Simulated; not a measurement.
A CCSD(T) single point on C$_{2}$H$_{9}$FInN, SMILES `[CH3][In-]([CH3])([NH3+])[F]`.

```yaml
crystal:
  periodic: [false, false, false]
  atoms:
    - {symbol: C, position_ang: [-1.985674, 1.047682, 0.111237]}
    - {symbol: In, position_ang: [0.090393, 0.508736, 0.076402]}
    - {symbol: C, position_ang: [1.676998, 0.192632, 1.485155]}
    - {symbol: N, position_ang: [0.087339, -1.510948, -1.171795]}
    - {symbol: F, position_ang: [0.887439, 1.079084, -1.694222]}
    - {symbol: H, position_ang: [-2.127742, 2.009482, 0.606040]}
    - {symbol: H, position_ang: [-2.349901, 1.129786, -0.913793]}
    - {symbol: H, position_ang: [-2.578276, 0.301078, 0.643321]}
    - {symbol: H, position_ang: [1.833098, 1.081037, 2.098680]}
    - {symbol: H, position_ang: [2.599213, -0.018177, 0.941884]}
    - {symbol: H, position_ang: [1.453343, -0.644108, 2.149656]}
    - {symbol: H, position_ang: [-0.801393, -1.910128, -1.446990]}
    - {symbol: H, position_ang: [0.703220, -2.260748, -0.882971]}
    - {symbol: H, position_ang: [0.499047, -1.034708, -1.973903]}
basis:
  gaussian: {orbitals: def2-SVP}
correlation: {method: ccsd_t}
```

```sh
$ dft run in.yaml --threads 4 --pin off --events-out ev --progress --plain --max-ram 11315MiB
```

Log, shortened:

```
Functional definition: HF
1371 factors; integrals over basis functions are off by at most 1.2e-3 eV
mean field evaluation 1: about -11530.9393 eV, gradient 4.7e1 eV
mean field evaluation 2: about -11531.0607 eV, gradient 4.7e1 eV
mean field evaluation 4: about -11535.8167 eV, gradient 3.8e0 eV
mean field evaluation 8: about -11535.8749 eV, gradient 6.6e-2 eV
mean field -11535.87496318 eV, -423.9355856000 hartree, gradient 2.2e-6 eV, S^2 0.000000; 0 other end points of the search recorded, 0 dependent functions left out
8 core orbitals not correlated: weight in the atoms' cores, before any rotation towards them, 1.000 or more for the frozen orbitals, at most 0.000 for the correlated occupied ones
reference -11535.87496318 eV, -423.9355856000 hartree; 21, 21 occupied and 98, 98 virtual orbitals, 1371 factors
second order -20.85603158 eV of doubles, -0.00000000 eV of singles
cycle   1  -21.68360034 eV  change   -8.3e-1 eV  update   1.0e-1
cycle   2  -22.17415141 eV  change   -4.9e-1 eV  update   3.2e-2
cycle   3  -22.31941049 eV  change   -1.5e-1 eV  update   1.8e-2
cycle   4  -22.32660303 eV  change   -7.2e-3 eV  update   4.3e-3
cycle   5  -22.32419339 eV  change    2.4e-3 eV  update   1.8e-3
cycle   6  -22.32393574 eV  change    2.6e-4 eV  update   5.5e-4
cycle   7  -22.32389808 eV  change    3.8e-5 eV  update   2.1e-4
cycle   8  -22.32384890 eV  change    4.9e-5 eV  update   6.6e-5
cycle   9  -22.32383753 eV  change    1.1e-5 eV  update   2.4e-5
perturbative correction -0.53830434 eV, -0.0197823198 hartree
Total energy: -11558.73710506 eV, -424.7757538175 hartree
```

It took 20 s on 4 threads of an Arm Neoverse V2 on a shared host, with 0.96 GiB of host memory at the peak.

Correlation energy per correlated electron: -0.544 eV. T1 diagnostic: 0.0106.
